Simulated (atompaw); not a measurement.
# Pseudopotential generation for Ge (Z = 32): PAW (atompaw), LDA (PW92), scalar-relativistic.

The input file (atompaw 4.2.0.5):

```
Ge 32
LDA-PW scalarrelativistic loggrid 1500 logderivrange -5 5 251
4 4 3 0 0 0
4 1 0.5
0 0 0
c
c
c
v
c
c
v
v
2
2.40 2.35 1.75 1.50
y
-0.85
n
y
2.75
n
y
-2.75
n
custom rrkj vanderbiltortho sinc
3 1 troulliermartins
1.95
2.40
2.40
2.40
1.20
1.20
PWSCFOUT
UPFDX 0.0125d0 UPFXMIN -7.d0 UPFZMESH 32.d0
END
```

Command:

```bash
atompaw < Ge.input > Ge.log
```

Resulting log (summary file):

```
Completed calculations for Ge (AE)

 Exchange-correlation type: LDA, Perdew-Wang correlation

 Radial integration grid is logarithmic
 r0 =   2.6318935E-04 h =   8.4220592E-03   n =      1500 rmax =   8.0000000E+01

 Scalar relativistic calculation

 AEatom converged in  29 iterations
   nz     =  32.00
   delta  =       1.188486992001E-17

 All Electron Orbital energies:
  n  l      occupancy      energy
  1  0      2.0000000E+00 -8.0522902E+02
  2  0      2.0000000E+00 -1.0170988E+02
  3  0      2.0000000E+00 -1.3384733E+01
  4  0      2.0000000E+00 -1.8196780E+00
  2  1      6.0000000E+00 -8.9114281E+01
  3  1      6.0000000E+00 -9.5367363E+00
  4  1      5.0000000E-01 -1.1518365E+00
  3  2      1.0000000E+01 -3.2251392E+00

 Total energy
   Total                    :    -4190.74035245016785

 ---
 Completed calculations for Ge (SC)

 Exchange-correlation type: LDA, Perdew-Wang correlation

 Radial integration grid is logarithmic
 r0 =   2.6318935E-04 h =   8.4220592E-03   n =      1500 rmax =   8.0000000E+01

 Scalar relativistic calculation

 SCatom converged in   1 iterations
   nz     =  32.00
   delta  =       9.472362297701E-18

 Valence Electron Orbital energies:
  n  l      occupancy      energy
   4  0      2.0000000E+00 -1.8196780E+00
   4  1      5.0000000E-01 -1.1518365E+00
   3  2      1.0000000E+01 -3.2251392E+00

 Total energy
   Total                    :    -4190.74035244857350
   Valence                  :     -308.32387855440919

 PAW parameters:
       lmax =            2
         rc =    2.4069104502842600
        irc =         1084
   rc_shape =    2.3667033100257759
    rc_vloc =    1.7624198546950836
    rc_core =    1.5017674921216764
   Vloc: Norm-conserving Troullier-Martins with l= 3;e=   1.0000E+00
   Projector type: RRKJ pseudization + Vanderbilt ortho.
   Sinc^2 compensation charge shape zeroed at   2.3667E+00

 Number of basis functions     6
 No.   n  nodes  l      Energy         Cp coeff         Occ
  1    4    3    0   -0.1819678E+01 -0.5165162E+02  0.2000000E+01
  2  999    4    0   -0.8500000E+00 -0.2692300E+00  0.0000000E+00
  3    4    2    1   -0.1151837E+01  0.1690694E+02  0.5000000E+00
  4  999    3    1    0.2750000E+01  0.1791370E+01  0.0000000E+00
  5    3    0    2   -0.3225139E+01 -0.6898407E+03  0.1000000E+02
  6  999    1    2   -0.2750000E+01 -0.1180997E+04  0.0000000E+00

 Eigenvalues of overlap operator (in the basis of projectors):
    1        2.42173675E-03
    2        3.58805471E-01
    3        2.88441024E+00
    4        6.11475185E+00
    5        2.58734455E+02
    6        2.81210671E+05

 Orbital leakage outside PAW augmentation regions
   orb  is_core?  %out_of_sphere
   1 0    T           0.00
   2 0    T           0.00
   3 0    T           0.00
   4 0    F          24.44
   2 1    T          -0.00
   3 1    T           0.00
   4 1    F          44.78
   3 2    F           0.29

 Summary of PAW energies
   Total valence energy     :   -308.33132108130053
   Smooth energy            :     22.82767664663427
   One center               :   -331.15899772793477
   Smooth kinetic           :     62.08587122704498
   Vloc energy              :    -31.59650970641718
   Smooth exch-corr         :    -10.24576597809211
   One-center xc            :   -142.06574749529375
```

Note: ghost state, extra bound levels that the all-electron valence spectrum of the same l lacks: s at -25.6 eV. A true bound ghost makes a file unfit for plane-wave use.

The run took about 1.8 s on one core of a shared server CPU.
